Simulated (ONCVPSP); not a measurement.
## Wu-Cohen ONCV dataset for arsenic (As), scalar-relativistic all-electron reference.

As, optimised norm-conserving Vanderbilt (ONCV), made with ONCVPSP 4.0.1 (Wu-Cohen, scalar-relativistic). Core [Ar] 3d10, reference 4s1.75 4p3.25. Waves: 4s: rc 1.20 bohr, ncon 4, nbas 8, qcut 7 1/bohr, 1 projector; 4p: rc 1.40 bohr, ncon 4, nbas 8, qcut 5.2 1/bohr, 2 projectors, debl 0.9 Ha. Local part: polynomial inside 0.90 bohr (lpopt 5, dvloc0 0 Ha). Core correction: Teter function, fcfact 3.5, rcfact 1.1.

Question: Does the generator finish with these settings?

Answer: No. ONCVPSP 4.0.1 stopped with "optimize: ERROR ps0norm > uunorm, code will stop": the continuity conditions at rc already need more norm inside rc than the all-electron wave has, so norm conservation cannot be met. It happened in the s channel.

The ONCVPSP run behind this lasted 0.22 s of wall time on one thread (processor not recorded). Command: `oncvpsp.x < As.dat > As.out`.
